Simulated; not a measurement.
Results of a calculation; reference values are marked as such.
All-electron atom: the lutetium ion Lu2+ in [Xe] 4f14 5f1 (not the ground configuration).

Code: a radial shooting solver on a logarithmic mesh with Libxc functionals. Model: scalar-relativistic Kohn-Sham, PBE, spin-polarised, spherical densities, point nucleus; open shells are filled with parallel spins first (spin-orbit coupling, left out, can overturn this in heavy ions).

Energy parts (eV):
total: -396256.23
kinetic: 433049.57
electron-nucleus: -975106.69
Hartree: 153953.09
exchange-correlation: -8152.20

Orbitals (lengths in bohr, moments of r in powers of bohr):
orbital  occ.  eigenvalue (eV)      <r^2>
1s up       1        -63267.94  0.0005119
1s down     1        -63267.94  0.0005119
2s up       1        -10787.29   0.007917
2s down     1        -10787.29   0.007917
2p up       3        -9491.632   0.006494
2p down     3        -9491.632   0.006494
3s up       1        -2460.967    0.05167
3s down     1        -2460.966    0.05167
3p up       3        -2072.227    0.05225
3p down     3        -2072.226    0.05225
3d up       5        -1605.899    0.04343
3d down     5        -1605.898    0.04343
4s up       1        -506.8973     0.2580
4s down     1        -506.8950     0.2580
4p up       3        -379.3889     0.2936
4p down     3        -379.3869     0.2936
4d up       5        -213.1520     0.3483
4d down     5        -213.1503     0.3483
4f up       7         -30.8458     0.6750
4f down     7         -30.8413     0.6740
5s up       1         -82.3500      1.529
5s down     1         -82.3417      1.528
5p up       3         -52.6275      2.132
5p down     3         -52.5996      2.128
5f up       1          -6.4708      35.99

The highest occupied level is 5f up at -6.471 eV. Spin moment in Bohr magnetons: 1. The density falls to 0.001 e/bohr^3 at r = 3.53 bohr. Summed over all electrons, <r^2> = 67.94 bohr^2, which gives a Langevin (diamagnetic) susceptibility term of -53.8 x 10^-6 cm^3/mol.

Time and hardware: the calculation behind this took 0.35 s of wall time on one thread (processor not recorded).
